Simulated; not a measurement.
Question: Coulomb parameter of the 6d shell of neutral rutherfordium in the model configuration [Rn] 5f14 6d3 7s1, as a second difference U = [E(n + 0.25) + E(n - 0.25) - 2 E(n)] / (0.25)^2 with all orbitals relaxed. "Bare": the charge of the atom changes with n. "Screened": the 7s shell takes up the change at fixed total charge, which measures U(6d,6d) + U(7s,7s) - 2 U(6d,7s). All-electron calculation, scalar-relativistic Kohn-Sham, r2SCAN, spin-unpolarised, spherical densities, finite nucleus; meta-GGA in the generalised Kohn-Sham scheme; Fermi nuclear charge, rms radius 5.95 fm (estimated from 0.836 A^(1/3) + 0.57 fm). Program: a radial shooting solver on a logarithmic mesh with Libxc functionals. Estimate both.

Answer: U(bare) = 5.446 eV, U(screened by 7s) = -0.122 eV, against the Slater integral F0(6d,6d) = 8.534 eV with frozen orbitals. The step up makes a negative ion, whose loosely bound charge lowers the bare value.

Cost: 5 timed runs behind this took 0.27 to 0.3 s of wall time each (median 0.29 s), on one thread (processor not recorded).
